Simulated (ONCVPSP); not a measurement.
**Building the ONCV potential for Pb (PBEsol, scalar-relativistic).**

lead, optimised norm-conserving Vanderbilt (ONCV), made with ONCVPSP 4.0.1 (PBEsol, scalar-relativistic). Core [Xe] 4f14 5d10, reference 6s2 6p2. Waves: 6s: rc 1.80 bohr, ncon 3, nbas 6, qcut 4.3 1/bohr, local; 6p: rc 2.00 bohr, ncon 3, nbas 7, qcut 3.7 1/bohr, 2 projectors, debl 3.6 Ha. Local part: the s channel. Core correction: Teter function, fcfact 5.75, rcfact 1.75.

(1) Does the generator finish with these settings?

## Answers

(1) No. ONCVPSP 4.0.1 stopped with "ERROR pspot: first pseudo wave function has node, program will stop": the optimised pseudo-wave of the first projector has a node, so the radial equation cannot be inverted for a potential. It happened in the s channel.

Cost: the ONCVPSP run behind this lasted 0.2 s of wall time on one thread (processor not recorded).
